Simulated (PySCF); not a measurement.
Species: C₃H₈Cl₂Si.
SMILES with atom numbers: `[CH3:1][CH2:2][SiH2:3][CH:4]([Cl:5])[Cl:6]` (hydrogens: H7, H8, H9 on C1; H10, H11 on C2; H12, H13 on Si3; H14 on C4)

Cartesian coordinates in Å at the GFN2-xTB level; atoms count from 1:
```
atom  x, y, z in Å
C1    -2.1785    0.1630   -0.2000
C2    -0.7029    0.3211   -0.5554
Si3    0.4538   -0.4232    0.7486
C4     2.2697   -0.1452    0.1599
Cl5    2.5913    1.5931   -0.0011
Cl6    2.5275   -0.9477   -1.4022
H7    -2.4025    0.6546    0.7431
H8    -2.4406   -0.8873   -0.1013
H9    -2.8087    0.6010   -0.9715
H10   -0.4799    1.3830   -0.6813
H11   -0.5181   -0.1513   -1.5227
H12    0.3043   -1.8747    0.8790
H13    0.3583    0.2507    2.0458
H14    3.0256   -0.5375    0.8369
```

Computed at PBE0/pcSseg-1 (PySCF, non-relativistic), with Q(35Cl) = −0.0817 b: Cl5, 35Cl (I = 3/2): χzz = -77.80 MHz, η = 0.050.

Find the zero-field quadrupole resonance frequencies of 35Cl at Cl5.

From ν = (|χ|/2)√(1 + η²/3): ν = 38.92 MHz (alkyl chlorine). For 37Cl the ratio of quadrupole moments, 0.7881, gives 30.67 MHz.

Apply the simplest Townes–Dailey estimate (no s hybridisation, no π bonding), ionic character = 1 − χzz/χ0, where χ0 is the coupling for one missing p electron along the bond: −109.74 MHz for 35Cl.

Cl5 on C4: 1 − (-77.80)/(-109.74) = 0.29. In this model a purely covalent bond gives χ0 and a free halide ion gives zero; s hybridisation or π bonding, where present, is counted here as ionic character.

In a crystal, neighbours and librations shift these lines. The structure is a single GFN2-xTB conformer in the gas phase; no vibrational or solvent corrections. GFN2-xTB bond lengths can be off by several hundredths of an ångström, more for odd bonds, and the gradients follow them. With so small a basis the couplings can be 20 % off.

The PBE0/pcSseg-1 NMR shielding run behind this (14 atoms in its input) needed 37 s on one thread of Arm Neoverse N1, with a peak memory of 0.74 GiB. The host was shared, so the time is rough.
